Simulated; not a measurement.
Species: Mg4+. Configuration: [He] 2s2 2p4. Calculated with a radial shooting solver on a logarithmic mesh with Libxc functionals: scalar-relativistic Kohn-Sham, exchange-only PBE, spin-polarised, spherical densities, point nucleus; open shells are filled with parallel spins first.

Radial electron density D(r) = 4 pi r^2 rho(r):

| r (bohr) | D(r) (e/bohr) | spin D(r) |
|---|---|---|
| 0.01489 | 2.184 | -0.0000117 |
| 0.01665 | 2.617 | 0.0000898 |
| 0.01878 | 3.159 | 0.000284 |
| 0.021 | 3.743 | 0.000590 |
| 0.02368 | 4.459 | 0.00113 |
| 0.02649 | 5.211 | 0.00193 |
| 0.02986 | 6.105 | 0.00329 |
| 0.0334 | 7.013 | 0.00526 |
| 0.03736 | 7.975 | 0.00822 |
| 0.04212 | 9.043 | 0.0130 |
| 0.04712 | 10.04 | 0.0197 |
| 0.05312 | 11.06 | 0.0303 |
| 0.05942 | 11.91 | 0.0447 |
| 0.067 | 12.65 | 0.0669 |
| 0.07494 | 13.13 | 0.0965 |
| 0.08449 | 13.35 | 0.141 |
| 0.0945 | 13.25 | 0.198 |
| 0.1057 | 12.84 | 0.275 |
| 0.1192 | 12.07 | 0.384 |
| 0.1333 | 11.12 | 0.518 |
| 0.1503 | 9.939 | 0.699 |
| 0.1681 | 8.832 | 0.909 |
| 0.1895 | 7.791 | 1.18 |
| 0.212 | 7.091 | 1.47 |
| 0.239 | 6.733 | 1.82 |
| 0.2674 | 6.799 | 2.16 |
| 0.2991 | 7.207 | 2.50 |
| 0.3372 | 7.897 | 2.82 |
| 0.3771 | 8.598 | 3.05 |
| 0.4252 | 9.191 | 3.17 |
| 0.4756 | 9.418 | 3.15 |
| 0.5363 | 9.182 | 2.98 |
| 0.5998 | 8.491 | 2.68 |
| 0.6763 | 7.320 | 2.26 |
| 0.7564 | 5.971 | 1.81 |
| 0.8461 | 4.549 | 1.36 |
| 0.954 | 3.133 | 0.921 |
| 1.067 | 2.037 | 0.591 |
| 1.203 | 1.166 | 0.334 |
| 1.346 | 0.6273 | 0.178 |
| 1.517 | 0.2868 | 0.0803 |
| 1.697 | 0.1219 | 0.0338 |
| 1.913 | 0.04199 | 0.0115 |
| 2.14 | 0.01328 | 0.00358 |
| 2.394 | 0.003553 | 0.000934 |
| 2.699 | 0.0007047 | 0.000178 |
| 3.019 | 0.0001259 | 0.0000302 |

D(r) has 2 maxima, at r = 0.0859, 0.479 bohr, and minima at 0.249 bohr, inside which lie 2.23 electrons.

Time and hardware: the run behind this took 0.04 s (wall time) on one thread (processor not recorded).
